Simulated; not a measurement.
InCNCl₂⁻, that is InCl2(CN) with one electron more. The state is a doublet with charge -1. Geometry PBE0-D4/def2-SVP, that of the neutral singlet; atoms count from 1.

```
atom   x (Å)   y (Å)   z (Å)
 In1  -0.120   0.582   0.068
 Cl2   1.074   1.867   1.580
 Cl3  -1.793   1.604  -1.165
  C4   0.304  -1.461  -0.177
  N5   0.534  -2.591  -0.306
```

In the def2 sets In takes a core potential; there is no spin–orbit coupling. The highest occupied level of the charge -1 doublet lies above zero (up to 0.46 eV). By energy differences its removal costs 1.18 eV (vertical, to the charge 0 singlet, at PBE0-D4/def2-TZVPD); a positive level beside a positive removal energy at the same level points to self-interaction error.

Q: Estimate the Mulliken populations from the PBE0/def2-TZVPD orbitals of the program.

A: 
```csv
atom,charge (e),spin (α − β)
In1,0.10,0.94
Cl2,-0.48,-0.04
Cl3,-0.48,-0.04
C4,0.33,-0.01
N5,-0.47,0.14
```
Mulliken values and Mayer orders depend strongly on the basis. With diffuse functions, as here, like atoms can get unlike values, and bond orders can come out too low or too high.

Q: Where does the spin sit?

A: Summed by element: In 0.94, Cl -0.08, C -0.01, N 0.14, of 1 unpaired in all. Largest on single atoms: In1 0.94, N5 0.14, Cl3 -0.04.

Q: And the Mayer bond orders between bonded heavy atoms (over 0.3)?

A: In1–Cl2 0.71 (2.32 Å); In1–Cl3 0.71 (2.32 Å); In1–C4 0.89 (2.10 Å); C4–N5 2.20 (1.16 Å). Values over 0.3 also appear between atoms too far apart for a bond (In1–N5 0.30 at 3.26 Å); they arise where an orbital or an unpaired electron spreads over both atoms.
